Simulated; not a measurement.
Trial structure: ZnH2 (intended: bonds Zn1–H2, Zn1–H3), all coordinates scaled by 1.25.

```xyz
3

Zn     0.0000     0.0000     0.0000
H      0.3080    -1.8475     0.0996
H     -0.3080     1.8475    -0.0996
```
Charge 0, spin multiplicity 3.

Level of theory: frozen-core CCSD(T)/def2-TZVP, unrestricted as run.

After 18 energy evaluations the energy has fallen by 15.1 kcal/mol and it ends as separated Zn + H + H (closest contact Zn1···H3 4.7 Å). The end point (C2v): no bound minimum reached, the pieces drift apart.

Final geometry:
```xyz
3

Zn    -0.0178     0.1070     2.0405
H      0.5840    -3.5030    -0.8343
H     -0.5661     3.3960    -1.2062
```

Another start of this set ends 25.1 kcal/mol lower at this level (the intended structure, bonds Zn1–H2, Zn1–H3; C2v). At the end point <S²> of the reference = 2.00. The run left the line of its start without a push: numerical noise or an electronic solution of lower symmetry bent it. Frozen core orbitals: 5, fewer than the noble-gas cores hold. The multiplicity was held at 3; other spin states were not compared, and one may lie lower. Which piece holds the spin is not read from the run. Distances between the pieces and their soft modes are only loosely converged. Bonds are judged by distance (1.2 times the sum of covalent radii, 1.32 for bridging hydrogen, 1.5 where pieces are held stiffly; atoms across a flat four-ring of two O, N, S or halogen bridges, and doubly bridged s-block atoms, are not joined).
